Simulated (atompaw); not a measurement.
**Scattering properties, PAW (atompaw) potential for caesium (Cs)**

* Element: caesium
* Generator: atompaw 4.2.0.5
* Type: PAW
* Functional: LDA (PW92)
* Relativity: scalar-relativistic
* Frozen core: [Kr] 4d10
* Valence charge: 9
* Reference configuration: 5s2 5p6 5d0 6s0 6p0 (charge +1)
* Partial waves: 5s (bound); 6s (bound, empty); 5p (bound); 6p (bound, empty); 5d (bound, empty); 5d channel at 2.35 Ry
* Local potential: bessel scheme, radius 2.65 bohr
* Core correction: smooth core density matched at 2.55 bohr
* Augmentation charge: sinc compensation charge, radius 2.25 bohr; PAW radius 3.00 bohr; waves and projectors: bloechl

The phase is arctan(r·u′/u) with u = r·R(r), unwrapped; energies in Ry, scanned from -4 to 5 Ry. A pole is an energy at which the radial function vanishes at the test radius. The pseudo phase is shifted by a multiple of π to meet the all-electron one at the reference energy, and phase errors are pseudo minus all-electron; the curves can meet again beyond the range given. Levels narrower than the energy grid can be missing from the lists of poles.

```tsv
channel	radius (bohr)	reference energy (Ry)	poles, all-electron	poles, pseudo	unbroken range about the reference energy with phases within 0.05 rad	phase error 1 Ry above the reference energy (rad)
s	3.00	-0.42	-2.17, 3.41	-2.17, 3.15	below 4.1	-0.012
p	3.00	-0.25	-0.95, 4.63	-0.95, 4.45	the whole range	-0.001
d	3.00	-0.33	0.96	0.96	the whole range	-0.000
```

Phases in the p channel:

```csv
E (Ry),all-electron,pseudo
-4.00,1.370,1.370
-3.52,1.347,1.347
-3.04,1.313,1.313
-2.56,1.252,1.252
-2.08,1.096,1.096
-1.60,-0.146,-0.146
-1.12,-1.486,-1.486
-0.64,-1.666,-1.666
-0.16,-1.763,-1.763
0.32,-1.868,-1.868
0.80,-2.046,-2.047
1.28,-2.533,-2.540
1.76,-3.723,-3.743
2.24,-4.301,-4.312
2.72,-4.492,-4.501
3.20,-4.585,-4.593
3.68,-4.641,-4.649
4.16,-4.681,-4.691
4.64,-4.713,-4.726
```

Run time: the atompaw run behind this needed 2.9 s of wall time on one thread (processor not recorded).
